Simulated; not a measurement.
One start relaxed at several levels (unnamed code in def2-TZVP with def2 ECPs; correlated levels with the program's default frozen cores; the program runs unrestricted): [CH2I]+, multiplicity 3.

```xyz
4

C     -0.2046    -0.0056    -0.0199
I      1.7450    -0.0272     0.0263
H     -0.7725     0.9470    -0.0270
H     -0.7679    -0.9141     0.0206
```
Charge +1, spin multiplicity 3.

MP2 started from a stationary point reached with r2SCANh/def2-TZVP with def2 ECPs; CCSD(T) started from a stationary point reached with r2SCANh/def2-TZVP with def2 ECPs. Bonds are judged by distance (1.2 times the sum of covalent radii, 1.32 for bridging hydrogen, 1.5 where pieces are held stiffly; atoms across a flat four-ring of two O, N, S or halogen bridges, and doubly bridged s-block atoms, are not joined).

The multiplicity alone is fixed; the levels may sit in different spatial states.

| level | first stationary point | lowering from it (kcal/mol) | final structure | point group | C–I bonds (Å) | C–H bonds (Å) | lowest mode (cm⁻¹) | rough cost (core-s, shared machine) |
|---|---|---|---|---|---|---|---|---|
| r2SCANh | minimum | 0.0 | same bonds, slightly pyramidal | Cs | 2.030 | 1.085 | 385 | 100 |
| CAM-B3LYP | minimum | 0.0 | same bonds, slightly pyramidal | Cs | 2.028 | 1.084 | 310 | 100 |
| MP2 | minimum | 0.0 | same bonds, pyramidal, angles summing to 353° | Cs | 2.027 | 1.084 | 487 | 100 (from a pre-relaxed start) |
| CCSD(T) | minimum | 0.0 | same bonds, pyramidal, angles summing to 354° | Cs | 2.040 | 1.087 | 427 | 3000 (from a pre-relaxed start) |

Spin–orbit coupling is left out, which matters for heavy atoms.
r2SCANh: At this level the state lies 33.5 kcal/mol above the end found at multiplicity 1.
r2SCANh, CAM-B3LYP: At the end point <S²> = 2.01.
CAM-B3LYP: At this level the state lies 37.3 kcal/mol above the end found at multiplicity 1.
MP2: At this level the state lies 44.2 kcal/mol above the end found at multiplicity 1.
MP2, CCSD(T): At the end point <S²> of the reference = 2.02.
CCSD(T): At this level the state lies 42.7 kcal/mol above the end found at multiplicity 1.
CCSD(T): Frozen orbitals beyond the core potentials: 5.
